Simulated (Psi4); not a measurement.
C$_{6}$H$_{12}$, triplet, at the geometry of the source list (a higher spin typed on purpose: for a closed-shell molecule this is an excited state).

Psi4 was given this input:
```
memory 2 GB

molecule mol {
0 3
C    -0.671200    1.113100   -0.681000
C     0.744600    1.257700   -0.129600
C     1.458300   -0.091400   -0.135300
C     0.671200   -1.113100    0.681000
C    -0.744600   -1.257700    0.129600
C    -1.458300    0.091400    0.135300
H    -0.621900    0.783800   -1.721400
H    -1.180100    2.079300   -0.659400
H     1.305900    1.978800   -0.728000
H     0.696900    1.637000    0.893800
H     1.552400   -0.446100   -1.164200
H     2.464800    0.017500    0.274700
H     1.180100   -2.079300    0.659400
H     0.621900   -0.783800    1.721400
H    -1.305900   -1.978800    0.728000
H    -0.696900   -1.637000   -0.893800
H    -1.552400    0.446100    1.164200
H    -2.464800   -0.017500   -0.274700
}

set {
  basis sto-3g
  reference uks
}

energy('revpbe')
print_variables()
```

Question: Predict the number of basis functions from REVPBE/STO-3G (Psi4 1.11).

Answer: 42

Question: What is the computed nuclear repulsion energy (REVPBE/STO-3G)?

Answer: 257.4636 Eh

Question: Give the total energy at the level REVPBE/STO-3G.

Answer: -232.5063 Eh

Question: Give the <S^2> at the level REVPBE/STO-3G.

Answer: 2.001

Question: Estimate the dipole moment that REVPBE/STO-3G returns for this input.

Answer: 0.00 D

These values belong to the state on which the SCF converged, which isn't shown to be the lowest.
